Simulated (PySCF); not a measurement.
A PySCF script (with the pyscf-properties extension) for the NMR shieldings of `c1(Cl)csc(Br)p1`, C3HBrClPS, on a GFN2-xTB geometry:

```python
import basis_set_exchange as bse
import numpy as np
from pyscf import gto, dft
from pyscf.prop import nmr

atoms = """
Cl   -2.489881    1.353678    0.640014
C    -0.966397    0.566363    0.489541
C    -0.882530   -0.737916    0.131061
S     0.693298   -1.397316    0.018168
C     1.475801    0.078052    0.463557
Br    3.360533    0.057135    0.544473
P     0.532774    1.471623    0.808640
H    -1.714541   -1.382208   -0.085184
"""
names = dict.fromkeys(["Cl", "C", "S", "Br", "P", "H"], "pcSseg-1")
basis = {el: gto.basis.parse(bse.get_basis(n, elements=[el], fmt="nwchem")) for el, n in names.items()}
mol = gto.M(atom=atoms, basis=basis, charge=0, verbose=0)
mf = dft.RKS(mol, xc="PBE0")
mf.grids.level = 2
mf.grids.alignment = dft.numint.BLKSIZE   # the property module wants whole blocks of grid points
mf.conv_tol = 1e-9
mf.kernel()

calc = nmr.RKS(mf)   # GIAO
C = mf.mo_coeff
Co = C[:, mf.mo_occ > 0]
resp = mf.gen_response(singlet=True, hermi=2)
def vind(x):   # induced exchange potential for any number of trial vectors
    d = np.einsum("pi,xij,qj->xpq", C, 2 * x.reshape(-1, C.shape[1], Co.shape[1]), Co, optimize=True)
    return np.einsum("xpq,pi,qj->xij", resp(d - d.transpose(0, 2, 1)), C, Co, optimize=True).ravel()
mo1, _ = nmr.rhf.solve_mo1(calc, with_cphf=vind)
sigma = calc.kernel(mo1)
for i, s in enumerate(sigma):   # ppm
    w = np.linalg.eigvalsh((s + s.T) / 2)
    print("%2d %-2s iso %8.1f  s11 %8.1f  s22 %8.1f  s33 %8.1f" % (i, mol.atom_pure_symbol(i), w.mean(), *w))
```

Task: What does it print?

Result: 
```
 0 Cl iso    721.3  s11    457.1  s22    726.8  s33    980.1
 1 C  iso     26.2  s11    -70.0  s22     48.4  s33    100.2
 2 C  iso     45.9  s11    -36.5  s22     51.7  s33    122.4
 3 S  iso    149.8  s11    -48.7  s22    209.0  s33    289.2
 4 C  iso     -0.1  s11   -142.9  s22     43.3  s33     99.3
 5 Br iso   1950.6  s11   1204.9  s22   1914.0  s33   2733.0
 6 P  iso     87.8  s11   -193.0  s22     87.2  s33    369.1
 7 H  iso     24.1  s11     20.3  s22     25.7  s33     26.2
```

These numbers come from an equivalent density-fitted implementation of the same equations, which agrees with the script to about 0.01 ppm for H and up to a few tenths of a ppm for heavy atoms, so last digits may differ.

Relativistic effects, spin–orbit coupling among them, are left out; they matter for Br and for the light atoms bonded to it.

Size and cost of the density-fitted run: 169 basis functions, about 60 core-seconds.
